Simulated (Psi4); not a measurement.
C₂H₃S (SMILES [CH-]1CS1), charge -1, singlet, at a GFN2-xTB geometry (a gas-phase anion, which may not be bound at this level). Base run: TPSS/STO-3G (Psi4).

Geometry (Å):
```xyz
6

C     -0.0801    -0.8112    -0.8674
S     -0.0191    -0.0277     0.8348
C     -0.0184     0.6680    -0.8327
H      0.9669    -1.1952    -1.0422
H      0.8687     1.2733    -1.0842
H     -0.9392     1.2236    -1.0294
```
Charge -1, spin multiplicity 1.
All else is at Psi4's defaults (density fitting).
Base energy -470.65945 Eh.

Each row names what was changed in the base input (with any setting that the change needs).

```json
[
 {"change": "base", "ΔE vs base (µEh)": "0.0", "SCF cycles": "8", "grid points": "127051", "basis functions": "22", "outcome": "converged"},
 {"change": "dft_radial_scheme = mura", "ΔE vs base (µEh)": "16.5", "SCF cycles": "8", "grid points": "129315", "basis functions": "22", "outcome": "converged"},
 {"change": "basis_guess = sto-3g", "ΔE vs base (µEh)": "0.0", "SCF cycles": "1", "grid points": "127051", "basis functions": "22", "outcome": "converged"},
 {"change": "soscf = true", "ΔE vs base (µEh)": "-", "SCF cycles": "-", "grid points": "-", "basis functions": "22", "outcome": "stopped with an error"},
 {"change": "dft_basis_tolerance = 1e-8", "ΔE vs base (µEh)": "0.0", "SCF cycles": "8", "grid points": "124387", "basis functions": "22", "outcome": "converged"},
 {"change": "scf_initial_accelerator = none", "ΔE vs base (µEh)": "0.0", "SCF cycles": "8", "grid points": "127051", "basis functions": "22", "outcome": "converged"},
 {"change": "scf_type = dfdirj+link", "ΔE vs base (µEh)": "0.0", "SCF cycles": "8", "grid points": "127051", "basis functions": "22", "outcome": "converged"},
 {"change": "scf_type = dfdirj+cosx", "ΔE vs base (µEh)": "0.0", "SCF cycles": "9", "grid points": "127051", "basis functions": "22", "outcome": "converged"},
 {"change": "scf_type = pk", "ΔE vs base (µEh)": "1437", "SCF cycles": "8", "grid points": "127051", "basis functions": "22", "outcome": "converged"},
 {"change": "dft_spherical_points = 434", "ΔE vs base (µEh)": "-1.9", "SCF cycles": "8", "grid points": "182518", "basis functions": "22", "outcome": "converged"},
 {"change": "dft_nuclear_scheme = becke", "ΔE vs base (µEh)": "-0.8", "SCF cycles": "8", "grid points": "126245", "basis functions": "22", "outcome": "converged"},
 {"change": "guess = core", "ΔE vs base (µEh)": "0.0", "SCF cycles": "11", "grid points": "127051", "basis functions": "22", "outcome": "converged"},
 {"change": "dft_radial_points = 99", "ΔE vs base (µEh)": "21.6", "SCF cycles": "8", "grid points": "167159", "basis functions": "22", "outcome": "converged"}
]
```

A gas-phase anion may not be bound at this level; its values then depend on the basis.

- soscf = true: ended with `Fatal Error: Vx: RKS does not support rotated V builds for MGGA's`
